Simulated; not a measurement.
Minus the highest occupied eigenvalue as an estimate of the ionisation energy, Cf to Cf19+. The LB94 potential has the -1/r tail that LDA and GGA lack but no energy functional. Method: Dirac Kohn-Sham, LB94 model potential, spin-unpolarised, spherical densities, finite nucleus; open shells fill j = l - 1/2 first; Fermi nuclear charge, rms radius 5.84 fm (estimated from 0.836 A^(1/3) + 0.57 fm); computed with a radial shooting solver on a logarithmic mesh with Libxc functionals.

| species | configuration | HOMO | -e(HOMO) (eV) | <r> (bohr) | IE, NIST (eV) | kind |
|---|---|---|---|---|---|---|
| Cf | [Rn] 5f10 7s2 | 7s1/2 | 7.403 | 3.65 | 6.282 | exp. |
| Cf+ | [Rn] 5f10 7s1 | 7s1/2 | 13.905 | 3.34 | 12.0 | semi-emp. |
| Cf2+ | [Rn] 5f10 | 5f7/2 | 24.666 | 1.20 | 22.4 | semi-emp. |
| Cf3+ | [Rn] 5f9 | 5f7/2 | 39.605 | 1.14 | 37.7 | semi-emp. |
| Cf4+ | [Rn] 5f8 | 5f7/2 | 55.968 | 1.09 | 52 | theory |
| Cf5+ | [Rn] 5f7 | 5f7/2 | 73.547 | 1.05 | 75 | theory |
| Cf6+ | [Rn] 5f6 | 5f5/2 | 94.316 | 1.00 | 91 | theory |
| Cf7+ | [Rn] 5f5 | 5f5/2 | 114.19 | 0.976 | 113 | theory |
| Cf8+ | [Rn] 5f4 | 6p3/2 | 133.99 | 1.45 | 133 | theory |
| Cf9+ | [Hg] 5f7 6p2 | 5f7/2 | 139.63 | 1.00 | 152 | theory |
| Cf10+ | [Hg] 5f6 6p2 | 5f5/2 | 163.13 | 0.961 | 178 | theory |
| Cf11+ | [Hg] 5f5 6p2 | 5f5/2 | 185.41 | 0.939 | 201 | theory |
| Cf12+ | [Hg] 5f4 6p2 | 5f5/2 | 208.47 | 0.919 | 225 | theory |
| Cf13+ | [Hg] 5f3 6p2 | 5f5/2 | 232.28 | 0.900 | 247 | theory |
| Cf14+ | [Hg] 5f3 6p1 | 5f5/2 | 253.61 | 0.890 | 265 | theory |
| Cf15+ | [Hg] 5f3 | 5f5/2 | 275.42 | 0.881 | 286 | theory |
| Cf16+ | [Hg] 5f2 | 5f5/2 | 300.98 | 0.865 | 310 | theory |
| Cf17+ | [Hg] 5f1 | 5f5/2 | 327.20 | 0.850 | 334 | theory |
| Cf18+ | [Hg] | 6s1/2 | 380.16 | 1.07 | 368 | theory |
| Cf19+ | [Xe] 4f14 5d10 6s1 | 6s1/2 | 402.45 | 1.06 | 390 | theory |

Reference values: NIST Atomic Spectra Database (exp. = measured, semi-emp. = semi-empirical, theory = theoretical value adopted there). Spin polarisation and multiplet splitting are left out.

Beside tabulated values, note that spin-unpolarised runs miss the spin-polarisation part of the exchange energy of open shells.

Cost: 20 timed runs behind this took 0.21 to 5.4 s of wall time each (median 0.24 s), on one thread (processor not recorded).
